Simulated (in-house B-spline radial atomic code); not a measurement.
Atomic self-consistent-field run: Cm5+. Method: scalar-relativistic (X2C) BHandHLYP, spin-polarised, spherical fractional occupations, Fermi nucleus of rms radius 5.81532 fm. Calculated with a radial B-spline atomic code at the basis-set limit.

Command:
```bash
python run_scf.py task.json out
```
Settings (nuclear radius in fm, mass in u):
```
Z                96
configuration    [Rn] 5f5
hamiltonian      x2c
method           bhandhlyp
spin_polarised   True
nucleus          fermi
rms_radius       5.81532
atomic_mass      247.07035
speed_of_light   137.035999084
```

Output (hartree, bohr):
```
 radial grid: 70 intervals, B-splines of order 8, outer radius 33.6842 bohr

 iter        energy (Eh)    residual
    1      -31212.783775    1.69e+00
    2      -31225.463396    5.16e-01
    3      -31230.144461    1.44e-01
    4      -31230.475459    4.84e-02
    5      -31230.507550    1.42e-02
    6      -31230.512358    3.42e-03
    7      -31230.512593    9.11e-04
    8      -31230.512614    1.14e-04
    9      -31230.512614    6.51e-06
   10      -31230.512614    4.88e-07

 total energy                    -31230.51261
 kinetic                           39184.3396
 electron-nucleus                 -81302.4730
 Hartree                           11411.1213
 exact exchange                     -257.7022
 exchange-correlation               -265.7983

 orbital      occ     eigenvalue          <r>       <r^2>       <1/r>       r_max
 1s up      1.000     -4727.4128    0.0118322 0.000204163     155.375    0.006409
 1s down    1.000     -4727.4130    0.0118322 0.000204163     155.375    0.006409
 2s up      1.000      -903.5932    0.0526169  0.00335732     37.4376     0.04494
 2s down    1.000      -903.5924    0.0526166  0.00335728     37.4377     0.04494
 2p up      3.000      -746.8165    0.0497306  0.00305258     26.2609     0.03814
 2p down    3.000      -746.8157    0.0497303  0.00305253      26.261     0.03814
 3s up      1.000      -234.7651     0.137857   0.0219224     13.0993      0.1284
 3s down    1.000      -234.7292     0.137848   0.0219196     13.1006      0.1283
 3p up      3.000      -191.2388     0.142478   0.0236887     10.1968      0.1313
 3p down    3.000      -191.1984     0.142467   0.0236851     10.1978      0.1313
 3d up      5.000      -152.7564     0.131113   0.0201007     9.13493       0.108
 3d down    5.000      -152.7160     0.131094   0.0200948     9.13614       0.108
 4s up      1.000       -63.9544     0.298593    0.100789     5.48373      0.2854
 4s down    1.000       -63.9324     0.298625    0.100804     5.48219      0.2855
 4p up      3.000       -49.5657     0.321537    0.117571     4.48857      0.3053
 4p down    3.000       -49.5466     0.321537    0.117557     4.48782      0.3053
 4d up      5.000       -34.9565     0.334594    0.128845     3.97459      0.3094
 4d down    5.000       -34.9342     0.334522    0.128758     3.97443      0.3095
 5s up      1.000       -16.6367     0.616136    0.424199     2.40538      0.5877
 5s down    1.000       -16.5158     0.614195    0.421517     2.41598      0.5866
 5p up      3.000       -12.0217     0.689993    0.534001     1.99771      0.6505
 5p down    3.000       -11.8589     0.687326    0.529906     2.00766      0.6489
 4f up      7.000       -20.2285     0.327281    0.124759     3.61382      0.2665
 4f down    7.000       -20.1793     0.327425    0.124832     3.61168      0.2668
 5d up      5.000        -7.0505     0.802123    0.729162     1.65582      0.7317
 5d down    5.000        -6.8194     0.798769    0.723328     1.66453       0.729
 6s up      1.000        -4.3448      1.30798     1.90424     1.04255        1.22
 6s down    1.000        -4.2151       1.3205     1.94067     1.02765       1.225
 6p up      3.000        -3.0524      1.54448     2.66047     0.84627       1.422
 6p down    3.000        -2.9573      1.56737     2.73856    0.828713       1.434
 5f up      5.000        -2.4229      1.10133     1.42486      1.1775      0.8991

 Slater integrals (Eh)
   F0(6p up,6p up)               0.581693
   F2(6p up,6p up)               0.320081
   F0(6p up,6p down)             0.577523
   F2(6p up,6p down)             0.318251
   F0(6p up,5f up)               0.656612
   F2(6p up,5f up)               0.294940
   G2(6p up,5f up)               0.183324
   G4(6p up,5f up)               0.139045
   F0(6p down,6p down)           0.573470
   F2(6p down,6p down)           0.316568
   F0(6p down,5f up)             0.649685
   F2(6p down,5f up)             0.290147
   F0(5f up,5f up)               0.821450
   F2(5f up,5f up)               0.417238
   F4(5f up,5f up)               0.275069
   F6(5f up,5f up)               0.202853
```

Run time, properties included: 0.56 s on 1 thread of Arm Neoverse V2, on a shared host.

Caution: exact exchange at fractional occupations of open shells leaves self-interaction of up to several eV.

One-electron X2C: radii and densities carry no picture-change correction, so inner-shell <1/r> comes out high (for 1s by about 2 % at Z = 33, 5 % at 54, 10 % at 75, 30 % at 118) and <r> low.
